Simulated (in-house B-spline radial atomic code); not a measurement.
Whole-atom quantities along the 57-electron series, configuration [Kr] 4d10 4f11. Breit and QED terms are first order and not part of the total energy; the density at the nucleus is averaged over the nuclear charge. Computed with an all-electron radial atomic-structure program (B-spline basis): Dirac-Hartree-Fock, average of the configuration, finite nuclei.

```json
{"ion": "Tl24+", "Z": "81", "E/Z² (Eh)": "-3.0527", "Σ<r²> (bohr²)": "6.4091", "n(0)/Z³ (bohr⁻³)": "4.2825", "Lamb diamagnetic shielding (ppm)": "10773.8", "repulsion over attraction": "0.12047", "Breit energy (eV)": "626.61", "self-energy (eV)": "542.44", "vacuum polarisation (eV)": "-108.26", "Dirac less non-relativistic energy (Eh)": "-1308.9"}
{"ion": "Pb25+", "Z": "82", "E/Z² (Eh)": "-3.0698", "Σ<r²> (bohr²)": "6.1305", "n(0)/Z³ (bohr⁻³)": "4.4656", "Lamb diamagnetic shielding (ppm)": "10976.8", "repulsion over attraction": "0.11906", "Breit energy (eV)": "654.17", "self-energy (eV)": "569.81", "vacuum polarisation (eV)": "-115.42", "Dirac less non-relativistic energy (Eh)": "-1385.05"}
{"ion": "Bi26+", "Z": "83", "E/Z² (Eh)": "-3.0869", "Σ<r²> (bohr²)": "5.8704", "n(0)/Z³ (bohr⁻³)": "4.6609", "Lamb diamagnetic shielding (ppm)": "11182.4", "repulsion over attraction": "0.11766", "Breit energy (eV)": "682.63", "self-energy (eV)": "598.39", "vacuum polarisation (eV)": "-123.02", "Dirac less non-relativistic energy (Eh)": "-1464.87"}
{"ion": "Po27+", "Z": "84", "E/Z² (Eh)": "?", "Σ<r²> (bohr²)": "?", "n(0)/Z³ (bohr⁻³)": "?", "Lamb diamagnetic shielding (ppm)": "?", "repulsion over attraction": "?", "Breit energy (eV)": "?", "self-energy (eV)": "?", "vacuum polarisation (eV)": "?", "Dirac less non-relativistic energy (Eh)": "?"}
{"ion": "At28+", "Z": "85", "E/Z² (Eh)": "-3.121", "Σ<r²> (bohr²)": "5.3993", "n(0)/Z³ (bohr⁻³)": "5.0946", "Lamb diamagnetic shielding (ppm)": "11601.9", "repulsion over attraction": "0.11488", "Breit energy (eV)": "742.38", "self-energy (eV)": "659.36", "vacuum polarisation (eV)": "-139.72", "Dirac less non-relativistic energy (Eh)": "-1636.13"}
{"ion": "Rn29+", "Z": "86", "E/Z² (Eh)": "-3.1379", "Σ<r²> (bohr²)": "5.1852", "n(0)/Z³ (bohr⁻³)": "5.2653", "Lamb diamagnetic shielding (ppm)": "11815.5", "repulsion over attraction": "0.11352", "Breit energy (eV)": "773.68", "self-energy (eV)": "691.84", "vacuum polarisation (eV)": "-148.73", "Dirac less non-relativistic energy (Eh)": "-1727.53"}
{"ion": "Fr30+", "Z": "87", "E/Z² (Eh)": "-3.1549", "Σ<r²> (bohr²)": "4.984", "n(0)/Z³ (bohr⁻³)": "5.5135", "Lamb diamagnetic shielding (ppm)": "12032.8", "repulsion over attraction": "0.11216", "Breit energy (eV)": "806.02", "self-energy (eV)": "725.76", "vacuum polarisation (eV)": "-158.44", "Dirac less non-relativistic energy (Eh)": "-1823.57"}
{"ion": "Ra31+", "Z": "88", "E/Z² (Eh)": "-3.172", "Σ<r²> (bohr²)": "4.7944", "n(0)/Z³ (bohr⁻³)": "5.7652", "Lamb diamagnetic shielding (ppm)": "12253.2", "repulsion over attraction": "0.11081", "Breit energy (eV)": "839.4", "self-energy (eV)": "761.19", "vacuum polarisation (eV)": "-168.75", "Dirac less non-relativistic energy (Eh)": "-1924.03"}
{"ion": "Ac32+", "Z": "89", "E/Z² (Eh)": "?", "Σ<r²> (bohr²)": "?", "n(0)/Z³ (bohr⁻³)": "?", "Lamb diamagnetic shielding (ppm)": "?", "repulsion over attraction": "?", "Breit energy (eV)": "?", "self-energy (eV)": "?", "vacuum polarisation (eV)": "?", "Dirac less non-relativistic energy (Eh)": "?"}
{"ion": "Th33+", "Z": "90", "E/Z² (Eh)": "-3.2061", "Σ<r²> (bohr²)": "4.4466", "n(0)/Z³ (bohr⁻³)": "6.3061", "Lamb diamagnetic shielding (ppm)": "12704.2", "repulsion over attraction": "0.10814", "Breit energy (eV)": "909.37", "self-energy (eV)": "836.88", "vacuum polarisation (eV)": "-191.37", "Dirac less non-relativistic energy (Eh)": "-2139.09"}
{"ion": "Pa34+", "Z": "91", "E/Z² (Eh)": "-3.2232", "Σ<r²> (bohr²)": "4.2868", "n(0)/Z³ (bohr⁻³)": "6.6746", "Lamb diamagnetic shielding (ppm)": "12935.9", "repulsion over attraction": "0.10681", "Breit energy (eV)": "946.08", "self-energy (eV)": "877.31", "vacuum polarisation (eV)": "-203.98", "Dirac less non-relativistic energy (Eh)": "-2254.57"}
{"ion": "U35+", "Z": "92", "E/Z² (Eh)": "-3.2403", "Σ<r²> (bohr²)": "4.1354", "n(0)/Z³ (bohr⁻³)": "6.9053", "Lamb diamagnetic shielding (ppm)": "13170", "repulsion over attraction": "0.10551", "Breit energy (eV)": "983.85", "self-energy (eV)": "919.54", "vacuum polarisation (eV)": "-216.96", "Dirac less non-relativistic energy (Eh)": "-2374.33"}
{"ion": "Np36+", "Z": "93", "E/Z² (Eh)": "-3.2576", "Σ<r²> (bohr²)": "3.9919", "n(0)/Z³ (bohr⁻³)": "7.34", "Lamb diamagnetic shielding (ppm)": "13409.9", "repulsion over attraction": "0.1042", "Breit energy (eV)": "1022.94", "self-energy (eV)": "963.78", "vacuum polarisation (eV)": "-231.33", "Dirac less non-relativistic energy (Eh)": "-2500.79"}
{"ion": "Pu37+", "Z": "94", "E/Z² (Eh)": "-3.2748", "Σ<r²> (bohr²)": "3.8557", "n(0)/Z³ (bohr⁻³)": "7.6023", "Lamb diamagnetic shielding (ppm)": "13652.2", "repulsion over attraction": "0.10291", "Breit energy (eV)": "1063.12", "self-energy (eV)": "1010.03", "vacuum polarisation (eV)": "-246.04", "Dirac less non-relativistic energy (Eh)": "-2631.7"}
{"ion": "Am38+", "Z": "95", "E/Z² (Eh)": "-3.2922", "Σ<r²> (bohr²)": "3.7262", "n(0)/Z³ (bohr⁻³)": "7.9906", "Lamb diamagnetic shielding (ppm)": "13899.9", "repulsion over attraction": "0.10163", "Breit energy (eV)": "1104.65", "self-energy (eV)": "1058.44", "vacuum polarisation (eV)": "-262.05", "Dirac less non-relativistic energy (Eh)": "-2769.27"}
{"ion": "Cm39+", "Z": "96", "E/Z² (Eh)": "-3.3098", "Σ<r²> (bohr²)": "3.6031", "n(0)/Z³ (bohr⁻³)": "8.4937", "Lamb diamagnetic shielding (ppm)": "14153.4", "repulsion over attraction": "0.10035", "Breit energy (eV)": "1147.56", "self-energy (eV)": "1109.09", "vacuum polarisation (eV)": "-279.43", "Dirac less non-relativistic energy (Eh)": "-2913.73"}
{"ion": "Bk40+", "Z": "97", "E/Z² (Eh)": "-3.3274", "Σ<r²> (bohr²)": "3.4859", "n(0)/Z³ (bohr⁻³)": "8.9504", "Lamb diamagnetic shielding (ppm)": "14411", "repulsion over attraction": "0.099075", "Breit energy (eV)": "1191.77", "self-energy (eV)": "1162", "vacuum polarisation (eV)": "-297.72", "Dirac less non-relativistic energy (Eh)": "-3064.2"}
{"ion": "Cf41+", "Z": "98", "E/Z² (Eh)": "?", "Σ<r²> (bohr²)": "?", "n(0)/Z³ (bohr⁻³)": "?", "Lamb diamagnetic shielding (ppm)": "?", "repulsion over attraction": "?", "Breit energy (eV)": "?", "self-energy (eV)": "?", "vacuum polarisation (eV)": "?", "Dirac less non-relativistic energy (Eh)": "?"}
{"ion": "Es42+", "Z": "99", "E/Z² (Eh)": "-3.3629", "Σ<r²> (bohr²)": "3.2676", "n(0)/Z³ (bohr⁻³)": "9.9183", "Lamb diamagnetic shielding (ppm)": "14941.7", "repulsion over attraction": "0.09656", "Breit energy (eV)": "1284.4", "self-energy (eV)": "1275.04", "vacuum polarisation (eV)": "-337.94", "Dirac less non-relativistic energy (Eh)": "-3385.56"}
{"ion": "Fm43+", "Z": "100", "E/Z² (Eh)": "-3.3809", "Σ<r²> (bohr²)": "3.1659", "n(0)/Z³ (bohr⁻³)": "10.429", "Lamb diamagnetic shielding (ppm)": "15215.3", "repulsion over attraction": "0.095314", "Breit energy (eV)": "1332.9", "self-energy (eV)": "1335.44", "vacuum polarisation (eV)": "-360.03", "Dirac less non-relativistic energy (Eh)": "-3557.02"}
```

(1) Fill in the row of Po27+.

(2) Fill in the row of Ac32+.

(3) Fill in the row of Cf41+.

(4) With what power of Z does the column «self-energy (eV)» change over this range?

Answers

(1) E/Z² (Eh): -3.1039; Σ<r²> (bohr²): 5.6272; n(0)/Z³ (bohr⁻³): 4.8584; Lamb diamagnetic shielding (ppm): 11390.6; repulsion over attraction: 0.11626; Breit energy (eV): 712.02; self-energy (eV): 628.22; vacuum polarisation (eV): -131.09; Dirac less non-relativistic energy (Eh): -1548.45.

(2) E/Z² (Eh): -3.189; Σ<r²> (bohr²): 4.6155; n(0)/Z³ (bohr⁻³): 6.0744; Lamb diamagnetic shielding (ppm): 12477.4; repulsion over attraction: 0.10946; Breit energy (eV): 873.87; self-energy (eV): 798.22; vacuum polarisation (eV): -179.83; Dirac less non-relativistic energy (Eh): -2029.41.

(3) E/Z² (Eh): -3.3451; Σ<r²> (bohr²): 3.3742; n(0)/Z³ (bohr⁻³): 9.4079; Lamb diamagnetic shielding (ppm): 14673.5; repulsion over attraction: 0.097815; Breit energy (eV): 1237.35; self-energy (eV): 1217.27; vacuum polarisation (eV): -317.13; Dirac less non-relativistic energy (Eh): -3221.25.

(4) A fit of the logarithm of its size against log Z from Z = 81 to 100 has slope 4.27. One-loop self-energy scales as Z⁴F(Zα), where F varies slowly.

Time and hardware: 40 timed runs behind this took 0.05 to 2 s of wall time each (median 0.37 s), on one thread (processor not recorded).
